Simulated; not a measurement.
Calculated with an electronic-structure code (gas phase, PBE0-D4/def2-TZVP geometries, no zero-point term in ΔE). CBS: MP2 limit from def2 TZ/QZ plus the TZ coupled-cluster correction, frozen cores. DFT in def2-TZVPP. B3LYP here is the variant with VWN-RPA as its local correlation; programs differ in this. Each species was taken in one conformer, which may not be the lowest.

`C[SiH2]C=C(F)F` + `[SiH3]S` → `C[SiH2]S[SiH3]` + `C=C(F)F`  (ligand exchange at the Si–C bond)

```csv
level,ΔE (kJ/mol),difference from CCSD(T)/CBS
PBE-D4,-58.3,-0.2
r2SCAN-D4,-57.7,0.4
PBE0-D4,-60.1,-2.0
B3LYP-D4,-57.2,0.9
ωB97X-V,-55.2,2.9
ωB97M-V,-55.6,2.5
B2PLYP,-54.8,3.3
PBE,-55.8,2.3
r2SCAN,-57.3,0.8
PBE0,-57.9,0.2
B3LYP,-52.9,5.2
HF/def2-TZVPP,-56.0,2.1
MP2/def2-TZVPP,-58.4,-0.3
SCS-MP2/def2-TZVPP,-55.8,2.3
CCSD/def2-TZVPP,-54.0,4.1
CCSD(T)/def2-TZVPP,-54.5,3.6
HF/def2-QZVPP,-55.9,2.2
MP2/def2-QZVPP,-60.5,-2.4
SCS-MP2/def2-QZVPP,-57.9,0.2
HF/CBS(def2),-55.9,2.2
MP2/CBS(def2),-62.1,-4.0
CCSD/CBS(def2),-57.6,0.5
CCSD(T)/CBS,-58.1,0
```

Largest T1 diagnostic among the species: 0.012.

The D4 term adds −4.2 kJ/mol with B3LYP and −2.2 kJ/mol with PBE0; it sums over pairs of atoms, weighted by their polarisabilities, and B3LYP, whose exchange is more repulsive, gets the larger term.

CCSD(T)/CBS has its own doubt, a few kJ/mol and more with outer-core shells, so smaller differences from it don't rank the levels.

Wall times of runs on species here (6 to 12 atoms): PBE-D4/def2-TZVPP single point (4 runs), 1 to 4.8 s each; r2SCAN-D4/def2-TZVPP single point (4 runs), 1.6 to 9.5 s each; MP2/def2-QZVPP single point (4 runs), 5.5 to 48 s each; PBE0-D4/def2-TZVP vibrational analysis (3 runs), 28 to 80 s each. They ran on 2 to 4 threads of AMD EPYC 9R45 or Arm Neoverse N1 (where recorded). Some hosts were shared with other jobs. The program was a development build.
